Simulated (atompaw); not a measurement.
**u(r) = r·R(r): atom against pseudo-atom (Np (Z = 93))**

Columns: radius, all-electron u(r) and pseudo u(r) of the 6s shell (level -49.96 eV) of neptunium in the configuration [Xe] 4f14 5d10 5f4 6s2 6p6 6d1 7s2 7p0; PBE, scalar-relativistic, PAW (atompaw) scheme, atompaw 4.2.0.5.

```tsv
r (bohr)	all-electron	pseudo
0.115	-0.2688	0.0981
0.231	0.3775	0.2006
0.346	0.0298	0.3084
0.462	-0.4793	0.4242
0.577	-0.5339	0.5443
0.692	-0.2439	0.6654
0.808	0.1631	0.7820
0.923	0.5272	0.8840
1.038	0.7901	0.9639
1.154	0.9460	1.0143
1.269	1.0092	1.0295
1.385	1.0050	1.0087
1.500	0.9557	0.9560
1.615	0.8797	0.8797
1.731	0.7894	0.7894
1.846	0.6959	0.6959
1.962	0.6040	0.6040
2.077	0.5188	0.5188
2.192	0.4415	0.4415
2.308	0.3724	0.3724
2.423	0.3126	0.3126
2.538	0.2610	0.2610
2.654	0.2167	0.2167
2.769	0.1796	0.1796
2.885	0.1481	0.1481
3.000	0.1220	0.1220
```

(1) How many radial nodes do the two functions have?

(2) At about which radius was the pseudo-wave matched?

(3) Is the pseudo-wave norm-conserving?

Results:

(1) The all-electron 6s function has n − l − 1 = 5 (the table is too coarse to show those close to the nucleus); the pseudo-wave has 0, since the states of the same l below it are removed with the core.

(2) 1.65 bohr. The columns agree to 0.0005 from 1.50 bohr on; several derivatives are matched, so the curves merge somewhat inside the radius.

(3) No, it belongs to a PAW set: the norm inside the radius is not constrained, and the difference is carried by the augmentation charge.

Cost: the atompaw run behind this needed 24 s (wall time) on one thread (processor not recorded).
